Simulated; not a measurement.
Reactions of `[CH3][Ga]([F])[SiH3]`.

Calculated with an electronic-structure code (gas phase, PBE0-D4/def2-TZVP geometries, no zero-point term in ΔE). CBS: MP2 limit from def2 TZ/QZ plus the TZ coupled-cluster correction, frozen cores. This one scheme is used for every species, atoms too. Functionals use def2-TZVPP. B3LYP here is the variant with VWN-RPA as its local correlation; programs differ in this. No spin–orbit coupling; open shells (•) take unrestricted orbitals. Spin–orbit coupling would lower the free atoms: a little for C, F, Si; clearly for Ga. Bonds to Ga, Ge, Se are less sure, by a few kJ/mol each and by 10 to 20 or more in all where they break to atoms, as the def2 sets lack core-valence functions. Scalar relativity is left out up to krypton. Each species was taken in one conformer, which may not be the lowest.

| reaction | B3LYP-D4 (kJ/mol) | ωB97X-V (kJ/mol) | PBE-D4 (kJ/mol) | CCSD(T)/CBS(def2) (kJ/mol) |
| --- | --- | --- | --- | --- |
| `[CH3][Ga]([F])[SiH3]` + CH₄ → `C[SiH3]` + `[CH3][GaH][F]` | 32 | 25 | 38 | 29 |
| `[CH3][Ga]([F])[SiH3]` + `[SiH3]B1C[SiH2]1` → `[SiH3]B1C[SiH]1[SiH3]` + `[CH3][GaH][F]` | 9 | 6 | 6 | 8 |
| `[CH3][Ga]([F])[SiH3]` + `[F][Ga]([F])[SeH]` → `[CH3][Ga]([F])[SeH]` + `[F][Ga]([F])[SiH3]` | -27 | -26 | -26 | -27 |
| `[CH3][Ga]([F])[SiH3]` + `[OH][GeH2][O][SiH3]` → `[CH3][GaH][F]` + `[SiH3][O][GeH2][O][SiH3]` | -80 | -80 | -55 | -80 |
| `[CH3][Ga]([F])[SiH3]` → C• + F• + Ga• + 6 H• + Si• | 3201 | 3236 | 3223 | 3231 |
| `[CH3][Ga]([F])[SiH3]` + CH₃OH → `C[O][Ga]([CH3])[F]` + SiH₄ | -38 | -40 | -23 | -39 |
| `[CH3][Ga]([F])[SiH3]` → `[CH3][GaH][F]` + `[SiH2]` | 254 | 265 | 269 | 257 |
| `[CH3][Ga]([F])[SiH3]` + `[CH3][AlH][OH]` → `[CH3][GaH][SiH3]` + `[CH3][Al]([OH])[F]` | -81 | -78 | -77 | -86 |
| `[CH3][Ga]([F])[SiH3]` + `[SH][Al]([Cl])[Cl]` → `C[S][Al]([Cl])[Cl]` + `[F][GaH][SiH3]` | 56 | 56 | 55 | 63 |
| `[CH3][Ga]([F])[SiH3]` + `N[SiH3]` → `N[SiH2][Ga]([F])[SiH3]` + CH₄ | -26 | -17 | -33 | -16 |

Largest T1 diagnostic: 0.015, for `[SiH3]B1C[SiH]1[SiH3]`.

Wall times of runs on species here (3 to 14 atoms): PBE-D4/def2-TZVPP single point (23 runs), 0.3 to 11 s each on 2 to 8 threads, plus one NVIDIA H100 GPU for one of the runs; PBE0-D4/def2-TZVP vibrational analysis (20 runs), 0.9 s to 4.3 min each on 2 to 8 threads, plus one NVIDIA H100 GPU for 2 of the runs. They ran on various AMD EPYC and Arm Neoverse processors (where recorded). Some hosts and some GPUs were shared, and the program was a development build.
